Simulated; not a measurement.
Program: an electronic-structure code. Geometries: PBE0-D4/def2-TZVP. ΔE: electronic, gas phase. CBS: MP2 limit from def2 TZ/QZ plus the TZ coupled-cluster correction, frozen cores. This one scheme is used for every species. Each species was taken in one conformer, which may not be the lowest.

Consider the redistribution: `C=C[SiH2][SiH3]` + `OBCl` → `C=C[SiH2]Cl` + `OB[SiH3]`.

```csv
species,HF/def2-SVP energy (Eh)
`C=C[SiH2][SiH3]`,-657.98782
`OBCl`,-560.08534
`C=C[SiH2]Cl`,-826.81651
`OB[SiH3]`,-391.24617
```

Task: Work out ΔE.

Result: ΔE = (-826.81651) + (-391.24617) − (-657.98782) − (-560.08534) = 0.01048 Eh = +0.29 eV. CCSD(T)/CBS gives +0.24 eV.

Largest T1 diagnostic among the species: 0.014.

In def2-TZVPP, CCSD(T) changes the Hartree–Fock value by +0.11 eV (the triples alone add +0.02 eV) and MP2 changes it by +0.10 eV. Leaving LDA and LC-ωPBE aside and taking each functional with its dispersion term where it has one, the values, not all of them listed here, spread over 0.12 eV, from ωB97M-V to PBE-D4. LDA lies +0.05 eV from PBE without D4.

Wall times of runs on species here (5 to 12 atoms): CCSD(T)/def2-SVP single point (4 runs), 0.55 to 3.5 s each; PBE0-D4/def2-TZVP vibrational analysis (4 runs), 42 s to 2.8 min each. They ran on 2 to 4 threads of Arm Neoverse V1 (where recorded). Some hosts were shared, and the program was a development build.
